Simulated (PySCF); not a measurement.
Choosing a molecule for a target property.

Species are written as SMILES; each is one conformer at its optimised geometry, gas phase, non-relativistic unless stated. Electronic properties by PySCF.

The conformers computed, where there is a choice (atom-mapped SMILES and torsion angles):
- `[H]/[N:9]=[CH:8]/[C:7]1=[N:6][CH:5][CH+:4][N:3]=[C:2]1[CH3:1]`: N6–C7–C8–N9 179°
- `[CH2:1][CH2:2][C@@H:3]([F:4])[CH2:5][C:6]#[N:7]`: C1–C2–C3–F4 173°, C2–C3–C5–C6 168°
- `[H]/[C:1]=[CH:2]\[C:3](=[N:4]/[H])[CH2:5]/[CH:6]=[CH:7]/[F:8]`: C1–C2–C3–N4 15°, C2–C3–C5–C6 -68°, C3–C5–C6–C7 111°
- `[CH3:1][C:2](=[O:3])[CH:4][C:5]#[N:6]`: C1–C2–C4–C5 0°
- `[H]/[C:1]=[CH:2]\[Si@:3]([SiH3:4])([PH2:5])[SiH2:6][OH:7]`: C1–C2–Si3–Si4 -19°, C2–Si3–Si6–O7 144°, H–P5–Si3–C2 166°, H–P5–Si3–C2 73°, H–O7–Si6–Si3 -59°

Problem. Wanted: smallest rotational constant between 1.2 GHz and 1.34 GHz (GFN2-xTB) and isotropic g value below 2.0028 (unrestricted B3LYP/pcH-1, mean-field spin–orbit), at GFN2-xTB geometries. Which candidate meets both?
A. `CC(=O)[CH]C#N` [radical]
B. `[H]/N=C/C1=N[CH][CH+]N=C1C` [radical]
C. `C(/CC(=N/[H])/C=[C]\[H])=C\F` [radical]
D. `[H]/[C]=C\[Si@]([SiH3])(P)[SiH2]O` [radical]
E. `[CH2]C[C@@H](F)CC#N` [radical]
F. `CC1=CC=C[N][C@H]1F` [radical]

Solution. E. Computed values:
| species | smallest rotational constant | isotropic g value |
| --- | --- | --- |
| [H]/[C]=C\[Si@]([SiH3])(P)[SiH2]O [radical] | 0.757 GHz | 2.00223 |
| C(/CC(=N/[H])/C=[C]\[H])=C\F [radical] | 0.888 GHz | 2.00234 |
| [H]/N=C/C1=N[CH][CH+]N=C1C [radical] | 1.057 GHz | 2.00338 |
| [CH2]C[C@@H](F)CC#N [radical] | 1.289 GHz | 2.00268 |
| CC1=CC=C[N][C@H]1F [radical] | 1.384 GHz | 2.00293 |
| CC(=O)[CH]C#N [radical] | 1.914 GHz | 2.00453 |

Timing: 6 timed runs behind this (inputs of 10 to 17 atoms) needed 37 s to 2.1 min of wall time each (median 64 s), on one thread of various Arm Neoverse processors. The hosts were shared with other jobs.
